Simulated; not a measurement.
Species: Pa+. Configuration: [Rn] 5f2 7s2. All-electron calculation, scalar-relativistic Kohn-Sham, PBEsol, spin-unpolarised, spherical densities, finite nucleus; Fermi nuclear charge, rms radius 5.6995 fm. Program: a radial shooting solver on a logarithmic mesh with Libxc functionals.

Normalised radial functions P(r) = r R(r), r in bohr:

```
   r/bohr * 5s (the largest magnitude, 1.46, reaches the edge; | marks zero)
0.0008829                             | *
 0.001427                             |  *
 0.002288                             |   *
 0.003697                             |    *
 0.005927                             |    *
 0.009502                             |   *
  0.01536                             *
  0.02462                        *    |
  0.03947                     *       |
  0.06378                             *
   0.1023                             |          *
   0.1653                             |*
   0.2649             *               |
   0.4247                             |       *
   0.6864                             |                          *
      1.1                             |         *
    1.764                             |*
    2.851                             *
    4.571                             *
    7.387                             *
    11.84                             *
```

5s: eigenvalue -301.46 eV, 4 radial nodes at r = 0.0157, 0.0646, 0.167, 0.380 bohr, <r> = 0.682 bohr, 90 % of the charge inside 0.963 bohr.

Run time: the calculation behind this needed 0.14 s on one thread (processor not recorded).
